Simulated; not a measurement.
C₂H₆O₂W⁺, that is WO2(CH3)2 with one electron fewer, relaxed as a doublet with UKS PBE0-D4/def2-SVP, starting from the PBE0-D4/def2-SVP geometry of the neutral singlet. Force threshold 0.02 eV/Å.

In the def2 sets W takes a core potential; there is no spin–orbit coupling. The relaxation made no stability test and no search for a lower SCF solution. No other spin state of charge 1 was run.

Start:

```tsv
atom	x (Å)	y (Å)	z (Å)
W1	-0.6768	-0.2213	0.3334
O2	-1.4862	-1.6868	0.0241
O3	-1.5516	0.6943	1.4713
C4	-0.5707	0.8752	-1.4631
H5	-1.5676	1.0850	-1.8833
H6	0.0019	0.3004	-2.2127
H7	-0.0664	1.8405	-1.2806
C8	1.2169	-0.6641	1.1451
H9	1.7627	0.2759	1.3422
H10	1.7936	-1.2778	0.4308
H11	1.1443	-1.2213	2.0930
```

```
step  energy (eV)  largest force component (eV/Å)  SCF passes
   1   -8071.7972                           0.897          27
   2   -8071.9640                           0.805          34
   3   -8072.0276                           0.456          33
   4   -8072.0437                           0.242          32
   5   -8072.0503                           0.045          31
   6   -8072.0508                           0.024          30
   7   -8072.0509                           0.005          31
```

Force components are those of the run's own axes.

End:

```
atom    x (Å)    y (Å)    z (Å)
  W1  -0.4500  -0.1470   0.2217
  O2  -1.3014  -1.5712  -0.0322
  O3  -1.3646   0.7010   1.3453
  C4  -0.6943   0.9715  -1.6321
  H5  -1.7779   1.0458  -1.8095
  H6  -0.1690   0.3435  -2.3735
  H7  -0.2180   1.9417  -1.4041
  C8   1.3273  -0.7650   1.3204
  H9   1.8182   0.1948   1.5609
 H10   1.8598  -1.4060   0.5955
 H11   0.9699  -1.3092   2.2077
```

By distances, no bond broke or formed. The bond that changes most is W1–C8, from 2.11 to 2.18 Å (atoms count from 1).

No frequencies were taken in this run, so the end may be a saddle point.

Run time 11 s (4 threads of Intel Xeon 6975P-C on a shared host).
